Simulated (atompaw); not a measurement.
**Br (Z = 35): PAW (atompaw) pseudisation with LDA (PW92), scalar-relativistic reference atom.**

bromine (Br), PAW, made with atompaw 4.2.0.5 (LDA (PW92), scalar-relativistic). Core [Ne], reference 3s2 3p6 3d10 4s1.5 4p5.5. Waves: 3s (bound): rc 0.60 bohr; 4s (bound): rc 1.10 bohr; 3p (bound): rc 0.80 bohr; 4p (bound): rc 1.10 bohr; 3d (bound): rc 0.75 bohr; 3d channel at -4.65 Ry: rc 1.10 bohr. Local part: troulliermartins scheme with l = 3 at 0 Ry, radius 1.00 bohr. Core correction: smooth core density matched at 0.80 bohr. Augmentation charge: besselshape compensation charge, radius 1.00 bohr; PAW radius 1.10 bohr; waves and projectors: custom rrkj gramschmidtortho.

All-electron outer shells of the reference configuration (LDA (PW92), scalar-relativistic, ld1.x):

| shell | level (eV) | outermost node (bohr) | outermost maximum (bohr) |
| --- | --- | --- | --- |
| 2s | -1731.32 | 0.06 | 0.16 |
| 2p | -1528.63 | – | 0.13 |
| 3s | -237.98 | 0.23 | 0.48 |
| 3p | -173.99 | 0.21 | 0.48 |
| 3d | -67.77 | – | 0.43 |
| 4s | -20.72 | 0.67 | 1.41 |
| 4p | -8.30 | 0.70 | 1.66 |

(1) Is a potential produced?

Results:

(1) No. atompaw 4.2.0.5 stopped with "atompaw: The overlap operator has at least one negative eigenvalue!": the overlap operator built from these waves and projectors is not positive definite.

Cost: the atompaw run behind this lasted 6.6 s of wall time on one thread (processor not recorded).
